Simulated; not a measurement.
A set of 12 reactions (redistribution), with CCSD(T)/CBS values in kJ/mol:

| reaction | ΔE |
| --- | --- |
| `[SiH3]N([SiH3])BCl` + `[NH2][AlH][AlH2]` → `[AlH2][BH]Cl` + `[NH2][AlH][N]([SiH3])[SiH3]` | 52.1 |
| `C[Si](F)([SiH3])Cl` + `[CH3][Al]([F])[BH]O` → `[CH3][Al]([SiH3])[BH]O` + `C[Si](F)(F)Cl` | 31.0 |
| `[SiH3]OB(S)S` + `OCB(F)O[SiH3]` → `[SiH3]OB(S)O[SiH3]` + `OCB(F)S` | 23.4 |
| `C[SiH](F)SS` + `CB(C)O` → `C[SiH](O)F` + `CB(C)SS` | 36.5 |
| `CB[SiH2]OC` + `BNC(O)F` → `BN[SiH2]OC` + `CBC(O)F` | -98.5 |
| `C[SiH](F)OCF` + `CB[SiH2]C` → `CB[SiH](C)F` + `C[SiH2]OCF` | 23.4 |
| `C[SiH](F)SS` + `CC[SiH2]O` → `CC[SiH](C)F` + `O[SiH2]SS` | -4.9 |
| `[NH2][GaH][CH2][SiH3]` + `OC([SiH3])[SiH2]Cl` → `[OH][GaH][CH2][SiH3]` + `NC([SiH3])[SiH2]Cl` | -36.1 |
| `[NH2][GaH][CH2][SiH3]` + `CC(F)[O][AlH2]` → `CC(F)[O][GaH][NH2]` + `[AlH2][CH2][SiH3]` | 68.5 |
| `[CH3][Zn][O][AlH][NH2]` + `CN([SiH3])[SiH3]` → `[CH3][Zn][N]([SiH3])[SiH3]` + `C[O][AlH][NH2]` | 40.2 |
| `N[SiH2][SiH2]N` + `CC(Cl)[SiH2]N` → `N[SiH2][SiH](N)Cl` + `CC[SiH2]N` | -170.4 |
| `[SiH3]N([SiH3])BCl` + `[CH3][GaH][SiH3]` → `CBN([SiH3])[SiH3]` + `[SiH3][GaH][Cl]` | -44.9 |

Computed with an electronic-structure code on PBE0-D4/def2-TZVP structures; ΔE is electronic, products minus reactants. CBS: MP2 limit from def2 TZ/QZ plus the TZ coupled-cluster correction, frozen cores. This one scheme is used for every species. Functionals use def2-TZVPP. B3LYP here is the variant with VWN-RPA as its local correlation; programs differ in this. For Ga outer-core shells are correlated without core-valence functions, which leaves a few kJ/mol of doubt a bond. Scalar relativity is left out up to krypton. Each species was taken in one conformer, which may not be the lowest. Close contacts that the SMILES don't draw, and that count in the energies: S···B 2.08 Å in `CB(C)SS`.

Q: Give the mean, mean absolute and largest difference (level minus CCSD(T)/CBS, kJ/mol) for: PBE-D4, r2SCAN-D4, PBE0-D4, B3LYP-D4, ωB97X-V, B2PLYP, PBE, B3LYP, HF/def2-TZVPP, SCS-MP2/def2-TZVPP, CCSD(T)/def2-TZVPP, HF/def2-QZVPP, HF/CBS(def2), MP2/CBS(def2). (An estimate is asked.)

A: Computed: 
| level | mean | mean absolute | largest |
| --- | --- | --- | --- |
| PBE-D4 | 1.7 | 4.4 | 16.9 |
| r2SCAN-D4 | -1.1 | 2.9 | 7.3 |
| PBE0-D4 | 0.6 | 4.1 | 14.7 |
| B3LYP-D4 | 1.0 | 3.4 | 14.7 |
| ωB97X-V | 0.5 | 3.1 | 8.6 |
| B2PLYP | 0.0 | 2.2 | 8.2 |
| PBE | 1.8 | 4.5 | 15.7 |
| B3LYP | 1.1 | 4.1 | 19.4 |
| HF/def2-TZVPP | -1.2 | 7.3 | 35.9 |
| SCS-MP2/def2-TZVPP | -1.2 | 2.2 | -5.2 |
| CCSD(T)/def2-TZVPP | -0.3 | 2.2 | -4.3 |
| HF/def2-QZVPP | -1.5 | 7.5 | 35.9 |
| HF/CBS(def2) | -1.5 | 7.6 | 35.9 |
| MP2/CBS(def2) | -1.3 | 4.3 | -12.8 |

The largest T1 diagnostic in the set is 0.015, for `[CH3][Zn][O][AlH][NH2]` (customary mark 0.02).

CCSD(T)/CBS is a level of theory with its own doubt, and the functionals carry their triple-zeta basis error, so these figures describe this set and don't rank the functionals.

Wall-clock times of runs on species here (6 to 15 atoms): PBE-D4/def2-TZVPP single point (45 runs), 1.1 to 7 s each on 2 to 4 threads, plus one NVIDIA H100 GPU for 4 of the runs; r2SCAN-D4/def2-TZVPP single point (45 runs), 1.9 to 10 s each on 2 to 4 threads, plus one NVIDIA H100 GPU for 4 of the runs; wB97X-V/def2-TZVPP single point (45 runs), 3 to 16 s each on 2 to 4 threads, plus one NVIDIA H100 GPU for 4 of the runs; MP2/def2-QZVPP single point (41 runs), 5.5 to 56 s each on 2 to 4 threads, plus one NVIDIA H100 GPU for 4 of the runs; PBE0-D4/def2-TZVP relaxation (45 runs), 8 s to 3.3 min each on 2 to 4 threads, plus one NVIDIA H100 GPU for 5 of the runs; PBE0-D4/def2-TZVP vibrational analysis (32 runs), 46 s to 4.8 min each on 2 to 4 threads, plus one NVIDIA H100 GPU for 3 of the runs. They ran on various AMD EPYC, Arm Neoverse and Intel Xeon processors (where recorded). Some hosts and some GPUs were shared with other jobs. The program was a development build.
